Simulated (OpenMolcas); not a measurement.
Ti2+: ligand-field states by method

Ti2+ with 6 ligands (cyanide (C-bound)) in octahedral coordination (Oh) at 2.18 Å. A charge of +0.667 e stands 2.6 Å behind each ligand. Ligand basis ANO-RCC-VDZP.
```
Ti    0.0000    0.0000    0.0000
C     2.1800    0.0000    0.0000
N     3.3400    0.0000    0.0000
C     0.0000    2.1800    0.0000
N     0.0000    3.3400    0.0000
C    -2.1800    0.0000    0.0000
N    -3.3400    0.0000    0.0000
C     0.0000   -2.1800    0.0000
N     0.0000   -3.3400    0.0000
C     0.0000    0.0000    2.1800
N     0.0000    0.0000    3.3400
C     0.0000    0.0000   -2.1800
N     0.0000    0.0000   -3.3400
```

* Program: OpenMolcas 26.06
* Basis: ANO-RCC-VTZP [6s5p3d2f1g]
* Scalar Hamiltonian: DKH2, point nucleus
* Active space: 2 electrons in 5 orbitals (3d)
* State averaging: 2S+1 = 3 even, 10 roots; 2S+1 = 1 even, 15 roots
* Spin-orbit coupling: state interaction with AMFI integrals over the reference wave functions

I. CASSCF
II. SS-CASPT2, IPEA 0.25 Eh, imaginary shift 0.1 Eh (closed shells correlated: 3s 3p and the ligand valence shells)

Spin-free states (labels of O, the rotations of Oh) in cm-1, each column counted from its own energy of the first state listed:

```csv
State,Degeneracy,I,II
3T1,3,0,0
1T2,3,8039,4050
1E,2,8549,4660
1A1,1,18202,10450
3T2,3,22819,27740
3T1,3,31570,33970
2S+1 = 1,3,32674,32650
2S+1 = 1,3,35512,35550
3A2,1,49834,56920
1E,2,62887,65930
1A1,1,76375,75420
```

From I to II, I's first state of the same spin (3T2) moves from 22819 to 27740 cm-1, by about +4900 cm-1.

From I to II, I's first state of another spin (1T2) moves from 8039 to 4050 cm-1, by about -4000 cm-1.

I: A least-squares ligand-field fit to the states below 45000 cm-1, each weighted by its degeneracy and with a free common offset, gives 10Dq = 24728 cm-1, B = 676 cm-1 and C = 1963 cm-1 (C/B = 2.90), with an rms deviation of 273 cm-1. 

χT at 300 K: I 1.11, II 1.10 cm3 K/mol.

Roots that are degenerate in the reference are averaged as groups; the widest CASPT2 spread within a group is 270 cm-1 (the 3-fold group of multiplicity 1 near 32600 cm-1 above the lowest state of its run, II). Shifts and gaps below about the spread of the groups concerned are not significant. Over all roots computed the reference weight is 0.55 to 0.57 in II; a low but even weight reflects the number of correlated electrons. An orbital triplet at a regular site is open to Jahn-Teller coupling, which can distort the site and quench the lowest spin-orbit gaps and is left out. The least metal-like active orbital is 82 % on the metal (Löwdin) and no ligand orbital is active, so the numbers are rough. Ligand-to-metal charge-transfer states are missing. With cyanide B can be far above the real value. With no ligand orbital active B as a rule stays too high, so bands that hang on it stand too high and its fall with covalency is understated. No π* orbital is active, which lowers the field, and the bond length is a model value, so 10Dq can be off either way by tens of per cent, and charge-transfer states below the high d-d states are missing. Without dynamic correlation the repulsion within the d shell is too large (B by tens of per cent), so at a given field states of lower spin stand too high (holds for I). With one d shell and no ligand orbital active, 10Dq can be off by tens of per cent for divalent 3d ions, low with halides held by bare charges and at times high in hosts (holds for II). The distance lies 3 % under the 2.24 Å that this model takes as the normal distance (a Shannon-type radius plus a fixed donor radius); by an R⁻⁵ law this alone changes a d-shell field by about +15 %. No measured value stands beside these numbers; the geometry was imposed, not optimised, and the real ion may take another.

Timing: of two timed runs behind this (inputs of 13 atoms), the shorter took 68 s of wall time and the longer 6.2 min, on one thread of Arm Neoverse V2. Launch command: `OMP_NUM_THREADS=1 MOLCAS_MEM=2457 MOLCAS_PROJECT=a pymolcas a.inp > a.log`. The machines were shared with other jobs.
